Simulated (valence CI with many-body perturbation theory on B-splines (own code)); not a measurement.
Results of a calculation; reference values are marked as such.
# Level structure of Ts XXXVI

Level of theory: valence CI with perturbative core correlation (CI+MBPT): four valence electrons over a frozen Dirac-Fock core [Xe] 4f14 5d10, radial functions for each j: 7 s, 7 p, 7 d, 7 f, 4 g, 2 h, with the one-electron correlation potential Σ1, the two-electron term Σ2, the three-electron term Σ3, Breit, model QED; selected CI, second order for the rest, scaled by the run's own slope (own B-spline code, finite nucleus).

No measured spectrum was set against this ion. As an estimate, large intervals hold to a few tenths of a per cent, small ones and those within an open d or f shell to about a per cent. The start configuration was taken from a lighter ion of the sequence.

Levels 181 to 195 of 195, with energies above the lowest level, (5f5/2^4) J=4. "Leading %" is the weight of the configuration and term that name the level; weights of strongly mixed levels are sums over their largest components and can fall short. In the jj column 3d3/2^4 stands for four electrons in 3d with j = 3/2.

```tsv
No.	Configuration	Term	J	E (cm⁻¹)	Leading %	Leading jj	Second component
181	5f³6s	³I°	7	479020	41	5f7/2^3 6s (97 %)	28 % 5f³6s ¹K°
182	5f³6s	³D°	3	479810	40	5f5/2 5f7/2^2 6s (72 %)	30 % 5f³6s ³F°
183	5f³6s	³F°	2	480450	62	5f5/2 5f7/2^2 6s (84 %)	20 % 5f³6s ¹D°
184	5f³6s	³H°	6	487260	52	5f7/2^3 6s (95 %)	28 % 5f³6s ⁵G°
185	5f²6s²	³F	3	488370	97	5f5/2 5f7/2 6s^2 (97 %)	
186	5f²6s²	¹G	4	488620	40	5f5/2 5f7/2 6s^2 (95 %)	38 % 5f²6s² ³F
187	5f³6s	¹G°	4	490280	32	5f7/2^3 6s (96 %)	29 % 5f³6s ³F°
188	5f³6s	³P°	2	493990	35	5f7/2^3 6s (96 %)	24 % 5f³6s ¹D°
189	5f³6s	³D°	1	498270	41	5f7/2^3 6s (98 %)	31 % 5f³6s ¹P°
190	5f³6s	³G°	5	502100	37	5f7/2^3 6s (96 %)	30 % 5f³6s ¹H°
191	5f²6s²	¹I	6	512410	66	5f5/2 5f7/2 6s^2 (93 %)	31 % 5f²6s² ³H
192	5f²6s²	³P	2	512920	50	5f5/2 5f7/2 6s^2 (93 %)	23 % 5f²6s² ³F
193	5f²6s²	³P	1	524520	98	5f5/2 5f7/2 6s^2 (98 %)	
194	5f⁴	¹S	0	528130	52	5f7/2^4 (76 %)	42 % 5f⁴ ³P
195	5f³6s	³F°	3	531770	37	5f7/2^3 6s (73 %)	29 % 5f³6s ¹F°
```

Time and hardware: the calculation behind this took 3.9 min of wall time on one thread of Intel Xeon at 2.3 GHz. The host was shared with other jobs, which can slow a run.
